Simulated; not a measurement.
Results of a calculation; reference values are marked as such.
Species: Zr+. Configuration: [Kr] 4d2 5s1 (the NIST ground configuration).

Level of theory: Dirac Kohn-Sham, LDA (Slater exchange, VWN5 correlation), spin-unpolarised, spherical densities, finite nucleus; open shells fill j = l - 1/2 first; Fermi nuclear charge, rms radius 4.2694 fm (a radial shooting solver on a logarithmic mesh with Libxc functionals).

Energy parts (hartree):
part                       energy
total                 -3594.73234
kinetic                3713.65065
electron-nucleus      -8669.78508
Hartree                1471.34310
exchange-correlation   -109.94101

Orbitals (lengths in bohr, moments of r in powers of bohr; <r^-3> diverges for s and p1/2):
| orbital | occ. | eigenvalue (hartree) | <r^-3> |
|---|---|---|---|
| 1s1/2 | 2 | -654.0460 | - |
| 2s1/2 | 2 | -90.84042 | - |
| 2p1/2 | 2 | -83.24076 | - |
| 2p3/2 | 4 | -80.09111 | 2032 |
| 3s1/2 | 2 | -15.07074 | - |
| 3p1/2 | 2 | -12.23987 | - |
| 3p3/2 | 4 | -11.73767 | 327.8 |
| 3d3/2 | 4 | -6.72564 | 46.48 |
| 3d5/2 | 6 | -6.63381 | 44.51 |
| 4s1/2 | 2 | -2.24863 | - |
| 4p1/2 | 2 | -1.48541 | - |
| 4p3/2 | 4 | -1.41906 | 43.38 |
| 4d3/2 | 2 | -0.37613 | 2.724 |
| 4d5/2 | 0 | -0.37094 | 2.588 |
| 5s1/2 | 1 | -0.37476 | - |
| 5p1/2 | 0 | -0.24029 | - |
| 5p3/2 | 0 | -0.23399 | 4.150 |
| 6s1/2 | 0 | -0.10814 | - |

The highest occupied level is 5s1/2 at -10.198 eV. The density falls to 0.001 e/bohr^3 at r = 4.47 bohr. The electron density at the nucleus is 7.44e+04 e/bohr^3.

Timing: the calculation behind this took 0.17 s on one thread (processor not recorded).
